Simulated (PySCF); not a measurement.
Isomers of C7H5F3, one GFN2-xTB conformer each. Single-point energies are computed at PBE0/pcSseg-1 (PySCF, gas phase, no added dispersion term), electronic only.

Task: Rank them by PBE0/pcSseg-1 energy, lowest first (kJ/mol).
A. `[F:1][C:2]1=[CH:3][C@@:4]2([CH:5]([F:6])[F:7])[CH:8]=[CH:9][C@@H:10]12` with C3–C4–C5–F6 67°
B. `[F:1][C:2]([F:3])=[C:4]([F:5])[C:6]1=[CH:7][CH:8]=[CH:9][CH2:10]1` with C2–C4–C6–C7 180°
C. `FC(F)(F)c1ccccc1` (benzotrifluoride)
D. `[F:1][c:2]1[cH:3][cH:4][cH:5][cH:6][c:7]1[CH:8]([F:9])[F:10]` with C6–C7–C8–F9 -62°

Result: C (0.0), D (51.6), B (235.5), A (363.8).

As drawn, the lowest has an aromatic ring, which the highest lacks; the highest has a four-membered ring, a C=C bond outside aromatic rings and a quaternary carbon, which the lowest lacks. GFN2-xTB itself gives, in the same order: 0.0, 14.4, 152.5, 278.8. Both levels put the same isomer lowest; measured from each level's own lowest isomer, the values differ by up to 85.0 kJ/mol (FC1=C[C@@]2(C(F)F)C=C[C@@H]12: 278.8 against 363.8).

Task: Which frontier levels, dipoles and rotational constants go with these structures?

Result: 
```
                       SMILES  HOMO (eV, PBE0/pcSseg-1)  LUMO (eV)  dipole (D)       A, B, C (MHz)
             FC(F)(F)c1ccccc1                     -7.95      -1.01        2.95  2875, 947.6, 813.4
               Fc1ccccc1C(F)F                     -7.72      -1.10        2.64   2122, 1068, 811.8
          FC(F)=C(F)C1=CC=CC1                     -6.16      -1.46        2.06  2784, 887.7, 675.9
FC1=C[C@@]2(C(F)F)C=C[C@@H]12                     -7.36      -0.81        2.41   2269, 1053, 872.1
```

Time and hardware: 4 timed runs behind this (PBE0/pcSseg-1 NMR shielding; inputs of 15 atoms) needed 27 to 35 s of wall time each, on one thread of various AMD EPYC and Arm Neoverse processors (where recorded). Some hosts were shared, so the times are rough.
